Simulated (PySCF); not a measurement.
# Optical rotation: `C[C@]1(O)CC[AsH]C1`, C5H11AsO

Molfile (atoms numbered from 1):
```
C5H11AsO
     RDKit          3D

 18 18  0  0  0  0  0  0  0  0999 V2000
   -1.8481   -0.3527   -0.7243 C   0  0  0  0  0  0  0  0  0  0  0  0
   -0.5808   -0.1386    0.1028 C   0  0  2  0  0  0  0  0  0  0  0  0
   -0.9069    0.2116    1.4407 O   0  0  0  0  0  0  0  0  0  0  0  0
    0.3287    0.9362   -0.5082 C   0  0  0  0  0  0  0  0  0  0  0  0
    1.5437    1.0740    0.4038 C   0  0  0  0  0  0  0  0  0  0  0  0
    1.8778   -0.7277    1.1932 As  0  0  0  0  0  3  0  0  0  0  0  0
    0.2660   -1.3951    0.2417 C   0  0  0  0  0  0  0  0  0  0  0  0
   -1.5952   -0.6721   -1.7321 H   0  0  0  0  0  0  0  0  0  0  0  0
   -2.4682   -1.1153   -0.2584 H   0  0  0  0  0  0  0  0  0  0  0  0
   -2.4223    0.5716   -0.7877 H   0  0  0  0  0  0  0  0  0  0  0  0
   -1.4315    1.0193    1.4343 H   0  0  0  0  0  0  0  0  0  0  0  0
    0.6281    0.6062   -1.5047 H   0  0  0  0  0  0  0  0  0  0  0  0
   -0.2056    1.8852   -0.6133 H   0  0  0  0  0  0  0  0  0  0  0  0
    2.4132    1.4629   -0.1283 H   0  0  0  0  0  0  0  0  0  0  0  0
    1.3223    1.7638    1.2224 H   0  0  0  0  0  0  0  0  0  0  0  0
    2.8415   -1.1650    0.1054 H   0  0  0  0  0  0  0  0  0  0  0  0
    0.5004   -1.8222   -0.7331 H   0  0  0  0  0  0  0  0  0  0  0  0
   -0.2718   -2.1357    0.8340 H   0  0  0  0  0  0  0  0  0  0  0  0
  1  2  1  0
  2  3  1  1
  2  4  1  0
  4  5  1  0
  5  6  1  0
  6  7  1  0
  7  2  1  0
  1  8  1  0
  1  9  1  0
  1 10  1  0
  3 11  1  0
  4 12  1  0
  4 13  1  0
  5 14  1  0
  5 15  1  0
  6 16  1  0
  7 17  1  0
  7 18  1  0
M  END
```

Method used: PySCF 2.14.0, TDDFT BHandHLYP/def2-SVPD circular dichroism and optical rotation, one conformer, gas phase. Geometry: GFN2-xTB.

The molecule is flexible and this is one conformer; a measurement averages over conformers. The calculation is non-relativistic, which matters for the atoms heavier than Zn. States above about 7.6 eV (minus the energy of the highest occupied orbital) lie near or above the ionisation threshold and depend on the basis.

Stereocentres: C2 S.

(1) What is the specific rotation at 633, 589.3, 546, 436, 405, 365, 355 nm?

(2) And for the mirror image at 589.3 nm?

(3) What is the molar rotation [Φ] = [α]·M/100 of the geometry above at 589.3 nm?

Results:

(1) [α] in deg dm⁻¹ (g/mL)⁻¹:
```csv
λ (nm),origin-invariant length gauge,modified velocity gauge,length gauge (centre of mass),isotropic polarisability (au)
633,-7.5,-10.6,-7.6,93.1
589.3,-9.3,-13.0,-9.4,93.4
546,-11.8,-16.2,-12.0,93.9
436,-25.9,-33.6,-26.1,95.9
405,-34.4,-43.8,-34.8,96.8
365,-53.3,-66.0,-53.8,98.4
355,-60.3,-74.2,-60.9,98.9
```

(2) +9.3 deg dm⁻¹ (g/mL)⁻¹ (origin-invariant length gauge): the same size and the opposite sign.

(3) With M = 162.06 g/mol, -15.1 deg cm² dmol⁻¹ (origin-invariant length gauge).

The first excitation lies at 6.26 eV (198 nm) with R = -6.4 × 10⁻⁴⁰ esu² cm² (velocity form).

Timing: the PySCF run behind this (18 atoms in its input) took 2 min on one thread of Arm Neoverse V1, with a peak memory of 1.1 GiB. The host was shared, so the time is rough.
